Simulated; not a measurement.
GeCl3(nBu) (C₄H₉Cl₃Ge). The state is a singlet with charge 0. Geometry PBE0-D4/def2-SVP; atoms count from 1.

```csv
atom,x (Å),y (Å),z (Å)
C1,-0.469,-0.807,-0.219
C2,0.067,0.601,-0.455
C3,-0.115,1.533,0.741
C4,0.653,1.119,1.987
Cl5,-1.067,-3.908,-1.424
Cl6,-1.343,-1.109,-3.453
Cl7,1.768,-2.139,-2.351
Ge8,-0.291,-1.939,-1.775
H9,-1.543,-0.800,0.034
H10,0.057,-1.328,0.596
H11,1.138,0.544,-0.717
H12,-0.438,1.038,-1.333
H13,0.201,2.545,0.437
H14,-1.192,1.613,0.976
H15,0.531,1.857,2.793
H16,0.311,0.150,2.383
H17,1.732,1.030,1.779
```

Another isomer (singlet) lies 0.09 eV lower at PBE0-D4/def2-TZVP; other spin states weren't run for this one.

Q: Estimate the Mulliken populations from the PBE0/def2-TZVP orbitals of the program.

A: 
```csv
atom,charge (e)
C1,-0.34
C2,-0.21
C3,-0.16
C4,-0.40
Cl5,-0.28
Cl6,-0.28
Cl7,-0.28
Ge8,0.78
H9,0.15
H10,0.16
H11,0.12
H12,0.13
H13,0.12
H14,0.10
H15,0.13
H16,0.12
H17,0.12
```
Mulliken values depend strongly on the basis.

Q: And the Mayer bond orders between heavy atoms (over 0.3)?

A: C1–C2 0.98 (1.53 Å); C1–Ge8 0.87 (1.93 Å); C2–C3 0.99 (1.53 Å); C3–C4 1.00 (1.52 Å); Cl5–Ge8 1.04 (2.15 Å); Cl6–Ge8 1.03 (2.15 Å); Cl7–Ge8 1.03 (2.15 Å).
